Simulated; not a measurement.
```yaml
crystal:
  periodic: [false, false, false]
  atoms:
    - {symbol: N, position_ang: [-1.436109, 0.970103, 0.657524]}
    - {symbol: Si, position_ang: [0.025284, 0.519871, -0.042923]}
    - {symbol: F, position_ang: [0.646232, 1.880342, -0.592589]}
    - {symbol: C, position_ang: [0.590212, -1.023831, -0.816695]}
    - {symbol: N, position_ang: [0.931831, -0.695989, 0.631030]}
    - {symbol: H, position_ang: [-2.000952, 0.322951, 1.178193]}
    - {symbol: H, position_ang: [-1.913450, 1.819467, 0.412173]}
    - {symbol: H, position_ang: [0.005984, -1.934146, -0.943106]}
    - {symbol: H, position_ang: [1.420116, -0.967511, -1.523582]}
    - {symbol: H, position_ang: [1.814050, -0.942359, 1.042975]}
basis:
  gaussian: {orbitals: aug-cc-pVTZ}
hamiltonian: {xc: {name: rPW86-PBE}, dispersion: d3bj}
scf: {lower_state_search: off}
output: {forces: true}
```

```sh
$ dft run in.yaml --threads 4 --pin off --events-out ev --progress --plain --max-ram 10444MiB
```

Shortened log:

```
Functional definition: rPW86-PBE
1467 factors; their error is unknown
mean field evaluation 1: about -14694.0592 eV, gradient 1.1e2 eV
mean field evaluation 2: about -14577.1381 eV, gradient 2.1e2 eV
mean field evaluation 4: about -14717.1871 eV, gradient 3.2e1 eV
mean field evaluation 8: about -14718.8640 eV, gradient 1.6e-1 eV
mean field evaluation 16: about -14718.8168 eV, gradient 7.0e-4 eV
mean field -14718.81678007 eV, -540.9065398954 hartree, gradient 6.9e-6 eV, S^2 0.000000; 0 other end points of the search recorded, 0 dependent functions left out
reference -14718.81693334 eV, -540.9065455277 hartree; 24, 24 occupied and 325, 325 virtual orbitals, 1467 factors
Total energy: -14719.01026260 eV, -540.9136502471 hartree
Atom 0 at    -1.436109     0.970103     0.657524 Å, force    -0.388440     0.135871     0.276952 eV/Å
Atom 1 at     0.025284     0.519871    -0.042923 Å, force    -0.352472    -0.291159    -0.102740 eV/Å
Atom 2 at     0.646232     1.880342    -0.592589 Å, force     0.477620     1.046081    -0.419410 eV/Å
Atom 3 at     0.590212    -1.023831    -0.816695 Å, force     0.029381    -0.378827    -0.546846 eV/Å
Atom 4 at     0.931831    -0.695989     0.631030 Å, force     0.287187    -0.410384     0.713525 eV/Å
Atom 5 at    -2.000952     0.322951     1.178193 Å, force    -0.160196    -0.133701     0.123051 eV/Å
Atom 6 at    -1.913450     1.819467     0.412173 Å, force    -0.133677     0.192020    -0.042331 eV/Å
Atom 7 at     0.005984    -1.934146    -0.943106 Å, force    -0.048595    -0.082983    -0.031508 eV/Å
Atom 8 at     1.420116    -0.967511    -1.523582 Å, force     0.057003    -0.014032    -0.083034 eV/Å
Atom 9 at     1.814050    -0.942359     1.042975 Å, force     0.232190    -0.062886     0.112340 eV/Å
Dipole moment:    -0.233847    -0.078139     0.104731 e Å
Checks for a lower state left out: stability, starts, cluster_reference, orbital_swaps, neighbouring_geometries, increment
```

It took 3.3 s on 4 threads of an Intel Xeon 6975P-C on a shared host, with 0.6 GiB of host memory at the peak.
